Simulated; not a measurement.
Values are calculated unless marked as measured or tabulated.
Effect of the nuclear size on the curium ion Cm2+, [Rn] 5f8. Level of theory: Dirac Kohn-Sham, LDA (Slater exchange, Perdew-Wang correlation), spin-unpolarised, spherical densities, finite nucleus; open shells fill j = l - 1/2 first; Fermi nuclear charge, rms radius 5.8153 fm (a radial shooting solver on a logarithmic mesh with Libxc functionals). The rms radius is varied about that value; shifts are against it.

rms radius (fm),total energy shift (eV),density at nucleus (e/bohr^3),1s1/2 shift (meV),2s1/2 shift (meV),5p1/2 shift (meV),6s1/2 shift (meV),6p1/2 shift (meV),5f7/2 shift (meV),7s1/2 (empty) shift (meV)
5.0128,-138,9.473e+06,-52800,-9300,-12.0,-31.9,-2.00,1.93,-4.82
5.5594,-44.9,8.879e+06,-17200,-3020,-3.90,-10.4,-0.651,0.627,-1.57
5.8153,0,8.632e+06,0.000,0.000,0.000,0.000,0.000,0.000,0.000
6.077,46.7,8.397e+06,17800,3140,4.07,10.8,0.678,-0.653,1.63
6.7225,165,7.882e+06,63100,11100,14.4,38.1,2.41,-2.31,5.76

Slopes of the eigenvalues against <r^2> in GHz/fm^2, as finite differences over the two radii next to the reference (eigenvalue slopes, not the field-shift constants of lines): 1s1/2 1410000, 2s1/2 247000, 5p1/2 320, 6s1/2 849, 6p1/2 53.4, 5f7/2 -51.4, 7s1/2 (empty) 128.

Run times: 5 timed runs behind this took 0.2 s of wall time each, on one thread of Arm Neoverse V2. The hosts were shared with other jobs.
